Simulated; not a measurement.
The cluster IrC₆⁻, 7 atoms. Hardware: 4 threads of Arm Neoverse V1 on a shared host.

In the def2 sets Ir takes a core potential; there is no spin–orbit coupling. Correlated methods freeze 6 core orbitals; core or outer-core shells of Ir are correlated, in sets that lack core-valence functions.

(1) How many basis functions does each of these runs have, and roughly what does it cost? PBE0-D4/def2-SVP, charge -1 singlet, energy with a search over starts; ωB97X-V/def2-TZVPD, charge -1 singlet, energy, from earlier orbitals; PBE-D4/def2-TZVPD, charge -1 singlet, energy and forces, from earlier orbitals; r2SCAN-D4/def2-TZVPD, charge -1 singlet, energy, from earlier orbitals; MP2/def2-TZVPD, charge -1 singlet, energy, from earlier orbitals; r2SCAN-D4/def2-SVPD, charge -1 singlet, relaxation, 11 steps; PBE0-D4/def2-TZVPD, charge -1 singlet, energy, from earlier orbitals; r2SCANh-D4/def2-TZVPD, charge -1 singlet, energy, from earlier orbitals; revPBE-D4/def2-TZVPD, charge -1 singlet, energy, from earlier orbitals; CCSD(T)/def2-SVPD, charge -1 singlet, energy, from earlier orbitals.

Results:

(1) Other jobs shared the machine, so times can vary by a factor of up to 3. A dash marks memory too small to be measured apart from the calling script's.

```csv
run,functions,fitting or Cholesky vectors,wall time,peak host memory (GiB)
"PBE0-D4/def2-SVP, charge -1 singlet, energy with a search over starts",116,1305,2.3 s,–
"revPBE-D4/def2-TZVPD, charge -1 singlet, energy, from earlier orbitals",265,1424,3.8 s,–
"PBE-D4/def2-TZVPD, charge -1 singlet, energy and forces, from earlier orbitals",265,1424,4.4 s,–
"PBE0-D4/def2-TZVPD, charge -1 singlet, energy, from earlier orbitals",265,1480,5.5 s,0.72
"r2SCAN-D4/def2-TZVPD, charge -1 singlet, energy, from earlier orbitals",265,1424,7 s,–
"MP2/def2-TZVPD, charge -1 singlet, energy, from earlier orbitals",265,1770,8 s,0.82
"r2SCANh-D4/def2-TZVPD, charge -1 singlet, energy, from earlier orbitals",265,1424,8 s,0.75
"r2SCAN-D4/def2-SVPD, charge -1 singlet, relaxation, 11 steps",155,1316,29 s,–
"ωB97X-V/def2-TZVPD, charge -1 singlet, energy, from earlier orbitals",265,1444,35 s,1.3
"CCSD(T)/def2-SVPD, charge -1 singlet, energy, from earlier orbitals",155,1536,69 s,1.7
```
